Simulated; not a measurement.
Question: The mean radii <r> (bohr) of the occupied orbitals of an atom or ion are listed with their occupations. All-electron calculation, Dirac Kohn-Sham, PBE, spin-unpolarised, spherical densities, point nucleus. Program: a radial shooting solver on a logarithmic mesh with Libxc functionals.

orbital  occ.      <r>
1s1/2       2  0.01138
2s1/2       2  0.04689
2p1/2       2  0.03730
2p3/2       4  0.04918
3s1/2       2   0.1231
3p1/2       2   0.1149
3p3/2       4   0.1361
3d3/2       4   0.1165
3d5/2       6   0.1225
4s1/2       2   0.2651
4p1/2       2   0.2619
4p3/2       4   0.3018
4d3/2       4   0.2947
4d5/2       6   0.3059
4f5/2       6   0.2873
4f7/2       8   0.2926
5s1/2       2   0.5351
5p1/2       2   0.5499
5p3/2       4   0.6330
5d3/2       4   0.6868
5d5/2       6   0.7147
6s1/2       2    1.174
6p1/2       2    1.304
6p3/2       4    1.592
5f5/2       6   0.9778
5f7/2       8    1.014
7s1/2       1    3.238
6d3/2       1    2.646

Name the element and its charge. Open shells, if any, fill j = l - 1/2 first.

Answer: Z = 103, lawrencium, charge +1: Lr+ in [Rn] 5f14 6d1 7s1. The 1s radius gives Z: for a bare nucleus <r> = (2 gamma + 1)/(2Z) with gamma = sqrt(1 - (Z/c)^2), 0.01126 bohr for Z = 103, and screening makes it slightly larger (0.01138 here). The occupations add up to 102, and the charge is Z minus that.

Run time: the calculation behind this took 0.33 s on one thread of Arm Neoverse N1. The host was shared with other jobs, which can slow a run.
